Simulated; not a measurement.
Total energies of fac-W(CS)3(CO)3 (WC₆S₃O₃) from the program at PBE0-D4/def2-TZVP, gas phase (1 Eh = 27.2114 eV = 2625.5 kJ/mol). The reference geometry is relaxed at PBE-D4/def2-SVP.

```json
{"state": "charge 0 singlet", "geometry": "reference", "energy (Eh)": "-1715.31490"}
{"state": "charge 1 doublet", "geometry": "reference", "energy (Eh)": "-1715.01922"}
{"state": "charge -1 doublet", "geometry": "reference", "energy (Eh)": "-1715.36338"}
{"state": "charge 0 triplet", "geometry": "relaxed at PBE-D4/def2-SVP", "energy (Eh)": "-1715.23740"}
```

In the def2 sets W takes a core potential; there is no spin–orbit coupling.

Problem. Work out the vertical ionisation energy to the doublet.

Solution. E(charge 1 doublet) − E(charge 0 singlet) = -1715.01922 − (-1715.31490) = 0.29568 Eh = 8.05 eV. For comparison, −ε of the highest occupied level is 6.72 eV at this level, 1.33 eV less.

Problem. Work out the vertical electron affinity, to the doublet.

Solution. E(charge 0 singlet) − E(charge -1 doublet) = -1715.31490 − (-1715.36338) = 0.04848 Eh = 1.32 eV. The basis lacks diffuse functions, which makes affinities too small.

Problem. Give the fundamental gap IE − EA, the Mulliken electronegativity (IE + EA)/2 and the hardness (IE − EA)/2.

Solution. From the values in Eh: IE − EA = 0.29568 − 0.04848 = 0.24720 Eh = 6.73 eV; (IE + EA)/2 = 4.68 eV; (IE − EA)/2 = 3.36 eV. The HOMO–LUMO gap of the same run is 4.10 eV, 2.63 eV smaller than the fundamental gap.

Problem. Which of the charge 0 states is lowest, and how far above it are the others?

Solution. The singlet. triplet: -1715.23740 − (-1715.31490) = 0.07750 Eh = 203.5 kJ/mol. A quintet, which d6 allows, wasn't run and may lie lower.

At PBE0-D4/def2-TZVP the highest occupied level of the charge -1 doublet lies above zero (up to 0.03 eV). By energy differences its removal costs 1.32 eV (vertical, to the charge 0 singlet, at PBE0-D4/def2-TZVP); self-interaction error and the lack of diffuse functions both raise the level.

Run times: 4 timed runs behind this (PBE0-D4/def2-TZVP single point; inputs of 13 atoms) took 23 s to 2.7 min of wall time each, on 4 threads of Arm Neoverse V2. Launch command: `dft run in.yaml --threads 4 --pin off --events-out ev --progress --plain --max-ram 6963MiB`. The hosts were shared, so the times are rough. The program was a development build.
